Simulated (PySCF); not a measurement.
**Dipole moment and polarisability of [(Me)3Ti]2O**

Species: [(Me)3Ti]2O, C6H18OTi2 (singlet state).
Geometry (PBE0-D3(BJ)/def2-SVP, Å), atoms numbered from 1 in this order:
```
atom  x, y, z in Å
Ti1   -0.167    1.465   -0.858
C2    -2.022    1.352   -1.742
C3     0.206    3.445   -0.442
C4     1.242    0.784   -2.197
O5    -0.143    0.472    0.627
Ti6    0.079   -1.204    1.201
C7    -0.951   -1.546    2.949
C8     2.072   -1.565    1.571
C9    -0.564   -2.546   -0.222
H10   -2.341    0.302   -1.847
H11   -2.757    1.891   -1.119
H12   -1.983    1.820   -2.741
H13    1.218    3.564   -0.018
H14    0.137    4.022   -1.381
H15   -0.533    3.835    0.279
H16    0.747    0.564   -3.159
H17    1.981    1.591   -2.354
H18    1.772   -0.119   -1.853
H19   -2.019   -1.294    2.832
H20   -0.856   -2.615    3.209
H21   -0.524   -0.936    3.763
H22    2.197   -2.603    1.926
H23    2.444   -0.871    2.344
H24    2.663   -1.425    0.650
H25   -1.540   -2.950    0.103
H26    0.164   -3.375   -0.275
H27   -0.675   -2.102   -1.225
```

Level: wB97X-D/def2-SVPD (PySCF), static field, nuclei fixed, core orbitals frozen in the response. The polarisability tensor in these axes (au):

```
x   159.03  -0.44   1.11
y    -0.44 169.58 -11.03
z     1.11 -11.03 163.25
```

**Question.** What are the eigenvalues, a third of the trace, and Δα (Δα² = ½Σ(αi − αj)² over the three pairs)?

**Answer.** Principal values 154.85, 159.07 and 177.94 au; mean 163.95 au = 24.30 Å³ = 27.03 × 10⁻⁴⁰ C²·m²/J; Δα = 21.30 au (13 % of the mean).

**Question.** What is the dipole moment, and where does it point?

**Answer.** (0.04, -0.15, -0.23) D, 0.28 D in size, pointing from the negative to the positive side. Measured along this direction, the outermost atoms are H21 at the negative end and H16 at the positive end.

**Question.** What molar refraction does this α imply?

**Answer.** Lorentz–Lorenz: R = (4π/3)N_A α = 2.5225 cm³/(mol·Å³) × 24.30 Å³ = 61.3 cm³/mol, in the limit of long wavelengths.

**Question.** What are the principal values of the traceless quadrupole moment, Θ = ½Σq(3rr − r²1), about the centre of nuclear charge?

**Answer.** -1.84, -1.12, 2.96 D·Å. The values depend on the origin, since the dipole doesn't vanish. The electronic extent ⟨r²⟩ about the same centre is 2666 bohr², a root-mean-square distance of 2.65 Å for the 106 electrons.

**Question.** Find the Langevin capture rate constant for H3+ (3.023 u) meeting this molecule (202.032 u), k = 2.342 × 10⁻⁹ cm³/s × √(α in Å³ / reduced mass in u).

**Answer.** The reduced mass is 2.98 u, so k = 6.69 × 10⁻⁹ cm³/s.

Isolated species at its PBE0-D3(BJ)/def2-SVP geometry, gas phase.

Cost: the TDDFT wB97X-D/def2-SVPD run behind this (27 atoms in its input) needed 3.6 min (wall time) on 2 threads of Intel Xeon Platinum 8259CL, with a peak memory of 3 GiB. The host was shared, so the time is rough.
